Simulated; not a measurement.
Species: H₂BS, SMILES `B[S+]` (charge 1, multiplicity 3).

Q: Give a relaxed geometry from B3LYP-D3(BJ)/def2-TZVP run with an electronic-structure code.

A: Several could match; the one computed here: the end point of this relaxation (other conformers can exist; outside a Z-matrix the atoms follow the SMILES, hydrogens last).
Cartesian coordinates (Å) in one orientation:
```xyz
4

B     -0.204     0.007    -0.389
S      1.630    -0.054     0.008
H     -0.701     1.086    -0.391
H     -0.725    -1.038    -0.606
```
